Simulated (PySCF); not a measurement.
LrSF at several levels of theory

Computed with PySCF 2.14.0 (density fitting, no spin-orbit coupling) at the geometry relaxed with PBE0:

```xyz
3
LrSF (singlet)
Lr   -0.1267    0.0000   -0.3623
S     1.7987    0.0000    0.9036
F    -1.7303    0.0000    0.8084
```

```json
{"level": "PBE0", "basis": "Lr Stuttgart RSC 1997 with ECP60, S def2-SVP, F def2-SVP", "state": "singlet", "HOMO (eV)": "-6.26", "gap (eV)": "2.98", "charge on Lr1 (e)": "0.70", "population of f-type functions on Lr1 (core shells left out)": "14.12", "dipole about the centre of mass (D)": "7.57", "largest force component (eV/Å)": "0.00"}
{"level": "M06-L", "basis": "the same", "state": "singlet", "HOMO (eV)": "-5.16", "gap (eV)": "2.25", "charge on Lr1 (e)": "0.85", "population of f-type functions on Lr1 (core shells left out)": "14.10", "dipole about the centre of mass (D)": "7.89", "largest force component (eV/Å)": "0.35"}
{"level": "PBE0", "basis": "Lr Stuttgart RSC 1997 with ECP60, S def2-TZVP, F def2-TZVP", "state": "singlet", "HOMO (eV)": "-6.27", "gap (eV)": "2.99", "charge on Lr1 (e)": "1.08", "population of f-type functions on Lr1 (core shells left out)": "14.04", "dipole about the centre of mass (D)": "7.56", "largest force component (eV/Å)": "0.08"}
```

Charges are Mulliken's, which hang on the basis. The relaxation used the grid (50, 194), these runs (75, 302) or, all-electron (x2c bases, spin-free X2C Hamiltonian), (99, 590).

What does B3LYP with Lr Stuttgart RSC 1997 with ECP60, S def2-SVP, F def2-SVP give here?

state singlet, HOMO (eV) -6.07, gap (eV) 2.48, charge on Lr1 (e) 0.62, population of f-type functions on Lr1 (core shells left out) 14.13, dipole about the centre of mass (D) 7.14, largest force component (eV/Å) 0.39. Time: 5.6 s on 2 threads of Arm Neoverse V2, on a shared host, from an already converged density.

In the first row's basis the gap widens with exact exchange: 2.3 eV for M06-L (none); 2.5 to 3.0 eV for B3LYP, PBE0 (a fixed share).

No other spin state of this charge was computed.
